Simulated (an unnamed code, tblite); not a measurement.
Complexes of Zr with 0 d electrons: gap (eV) at several levels, gas phase, relaxed structures; the unnamed code, xTB through tblite. Core potentials for I, Zr in the def2 sets, no spin–orbit coupling. Names give formal oxidation states. The structures are stationary points that may keep the symmetry of their start.

```tsv
species	state	geometry	GFN1-xTB	GFN2-xTB	PBE-D4/def2-TZVP	r2SCAN-D4/def2-TZVP	PBE0-D4/def2-SVP	PBE0-D4/def2-TZVP
ZrH4	singlet	PBE-D4/def2-TZVP	3.48	3.40	3.70	4.28	6.07	6.07
Zr(NH2)F3 (ZrNF3H2)	singlet	r2SCAN-D4/def2-SVP	2.26	2.99	4.70	5.22	7.06	7.07
ZrCp*H3 (C10H18Zr)	singlet	r2SCAN-D4/def2-SVP	2.06	2.22	3.58	3.90	5.49	5.44
ZrCp2MeH (C11H14Zr)	singlet	r2SCAN-D4/def2-SVP	2.02	2.13	3.67	4.08	5.76	5.74
ZrCp2(CCH)2 (C14H12Zr)	singlet	PBE-D4/def2-SVP	2.17	2.29	2.90	3.21	4.76	4.71
ZrCp2(CN)2 (C12H10N2Zr)	singlet	PBE-D4/def2-SVP	1.88	1.83	3.04	3.32	4.94	4.87
ZrIF3	singlet	PBE0-D4/def2-SVP	2.68	4.04	4.40	4.85	6.36	6.34
```

Problem. Estimate the rows for ZrClF3 (singlet, PBE-D4/def2-SVP geometry); (OMe)2Zr(OSiH2)2O (C2H10O5Si2Zr) (singlet, PBE-D4/def2-SVP geometry); Zr(C5H4NH2)Cl3 (C5H6Cl3NZr) (singlet, PBE-D4/def2-SVP geometry).

Solution. 
```csv
species,state,geometry,GFN1-xTB,GFN2-xTB,PBE-D4/def2-TZVP,r2SCAN-D4/def2-TZVP,PBE0-D4/def2-SVP,PBE0-D4/def2-TZVP
ZrClF3,singlet,PBE-D4/def2-SVP,3.44,3.66,5.79,6.32,8.09,8.08
(OMe)2Zr(OSiH2)2O (C2H10O5Si2Zr),singlet,PBE-D4/def2-SVP,3.22,4.14,5.24,5.84,7.63,7.57
Zr(C5H4NH2)Cl3 (C5H6Cl3NZr),singlet,PBE-D4/def2-SVP,1.62,1.70,3.03,3.33,4.92,4.87
```

Over the 10 species that have every level, the mean is 2.48 at GFN1-xTB, 2.84 at GFN2-xTB, 4.01 at PBE-D4/def2-TZVP, 4.43 at r2SCAN-D4/def2-TZVP, 6.11 at PBE0-D4/def2-SVP, 6.07 at PBE0-D4/def2-TZVP. Orbital gaps grow with the share of exact exchange and aren't one observable across functionals.

Run times: r2SCAN-D4/def2-SVP relaxation in the unnamed code (3 runs, 7 to 29 atoms), 12 s to 4.2 min each on 2 to 4 threads, plus one NVIDIA H100 GPU for one of the runs. The hosts and some GPUs were shared, and the unnamed code was a development build.
